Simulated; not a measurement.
**Which method gave which barrier?**

Saddle point of C2H7BS, closed shell (C₂H₇BS ([CH3][B]([CH3])[SH]) → C₂H₅B ([CH2][B][CH3]) + H₂S (still joined by a long B–S bond); bonds formed: S2–H4; bonds broken: C3–H4; bonds weakened to dative contacts: B1–S2), PBE0-D4/def2-TZVP structure:

| atom | x (Å) | y (Å) | z (Å) |
| --- | --- | --- | --- |
| B1 | 0.0311 | 0.0440 | -0.1406 |
| S2 | 0.5327 | -1.7352 | 0.8533 |
| C3 | 1.0650 | 1.0155 | 0.0332 |
| H4 | 0.5062 | -0.3568 | 1.3390 |
| C5 | -1.4519 | -0.0361 | -0.6189 |
| H6 | 1.8503 | -1.6542 | 0.6073 |
| H7 | 0.9100 | 2.0428 | -0.2886 |
| H8 | 2.0491 | 0.8333 | 0.4530 |
| H9 | -2.1394 | -0.3446 | 0.1756 |
| H10 | -1.5729 | -0.7522 | -1.4374 |
| H11 | -1.7804 | 0.9434 | -0.9761 |

Computed with an electronic-structure code (basis: def2-TZVPP, with def2-QZVPP for the basis limit); correlated methods freeze the cores. Extrapolation: Hartree–Fock as exp(−7.88 √X), correlation as X^−2.97. Four methods, as single points on the PBE0-D4 structures, gave these electronic barriers from the start structure: 64.16, 68.07, 69.77, 84.27 kcal/mol.

(1) The methods were, in alphabetical order, BLYP-D4, CCSD(T), HF, PBE0-D4. Which gave which? (Judge from chemistry; the calculation decides.)

The T1 diagnostic stays at or below 0.013.

Results:

(1) By the calculation: BLYP-D4 64.16; PBE0-D4 68.07; CCSD(T) 69.77; HF 84.27 kcal/mol. For comparison, CCSD(T) at an estimated basis limit (MP2 extrapolated from triple and quadruple zeta, plus CCSD(T) − MP2 in triple zeta) gives 69.56 kcal/mol.

Labels in which every atom is bracketed show which atoms are joined, not bond orders.

For scale, one of the runs: CCSD(T)/def2-TZVPP, 233 basis functions, launched by `dft run in.yaml --threads 4 --pin off --events-out ev --progress --plain --max-ram 9574MiB`. Time: 69 s of wall clock on 4 CPU threads of an Arm Neoverse V1; the host was shared. Peak host memory: 4.1 GiB.
